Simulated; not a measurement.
Values are calculated unless marked as measured or tabulated.
Neutral roentgenium, 111 electrons, occupied as [Rn] 5f14 6d10 7s1 (a chosen configuration; the ground configuration is not known). Level of theory: Dirac Kohn-Sham, PBE, spin-unpolarised, spherical densities, finite nucleus; Fermi nuclear charge, rms radius 6.05 fm (estimated from 0.836 A^(1/3) + 0.57 fm) (a radial shooting solver on a logarithmic mesh with Libxc functionals). Some entries of the table are withheld. Estimate them.

| orbital | occ. | eigenvalue (hartree) | r(max) (bohr) | <r^2> (bohr^2) |
|---|---|---|---|---|
| 1s1/2 | 2 | -6861.540 | 0.005412 | 0.0001456 |
| 2s1/2 | 2 | -1387.463 | 0.03526 | 0.002070 |
| 2p1/2 | 2 | -1352.162 | 0.02312 | 0.001336 |
| 2p3/2 | 4 | -973.6840 | 0.03495 | 0.002484 |
| 3s1/2 | 2 | -370.4166 | 0.1014 | 0.01367 |
| 3p1/2 | 2 | -352.9378 | 0.09223 | (1) |
| 3p3/2 | 4 | -261.6650 | 0.1152 | (2) |
| 3d3/2 | 4 | -233.9985 | (3) | (4) |
| 3d5/2 | 6 | -218.2159 | (5) | (6) |
| 4s1/2 | 2 | -104.9370 | 0.2246 | 0.06154 |
| 4p1/2 | 2 | -96.36407 | 0.2188 | 0.05968 |
| 4p3/2 | 4 | -70.47402 | 0.2609 | 0.08383 |
| 4d3/2 | 4 | -57.06468 | 0.2469 | 0.07971 |
| 4d5/2 | 6 | -52.84035 | 0.2577 | 0.08661 |
| 4f5/2 | 6 | -35.23169 | 0.2110 | 0.07446 |
| 4f7/2 | 8 | -33.99427 | 0.2156 | 0.07750 |
| 5s1/2 | 2 | -26.71470 | 0.4483 | 0.2392 |
| 5p1/2 | 2 | -22.89909 | 0.4525 | 0.2484 |
| 5p3/2 | 4 | -15.55853 | 0.5320 | 0.3461 |
| 5d3/2 | 4 | -9.98304 | 0.5508 | 0.3929 |
| 5d5/2 | 6 | -8.93779 | 0.5734 | 0.4280 |
| 6s1/2 | 2 | -4.58390 | 0.8944 | 1.016 |
| 6p1/2 | 2 | -3.23665 | 0.9411 | 1.172 |
| 5f5/2 | 6 | -2.40765 | 0.6211 | 0.6101 |
| 5f7/2 | 8 | -2.19366 | 0.6338 | 0.6410 |
| 6p3/2 | 4 | -1.76970 | 1.139 | 1.801 |
| 7s1/2 | 1 | -0.30836 | 2.160 | 7.573 |
| 6d3/2 | 4 | -0.30021 | 1.396 | 3.648 |
| 6d5/2 | 6 | -0.20012 | 1.492 | 4.511 |

Answer. 
(1) 3p1/2 <r^2> (bohr^2): 0.01193
(2) 3p3/2 <r^2> (bohr^2): 0.01790
(3) 3d3/2 r(max) (bohr): 0.08712
(4) 3d3/2 <r^2> (bohr^2): 0.01311
(5) 3d5/2 r(max) (bohr): 0.09276
(6) 3d5/2 <r^2> (bohr^2): 0.01463

Cost: the calculation behind this took 0.15 s on one thread (processor not recorded).
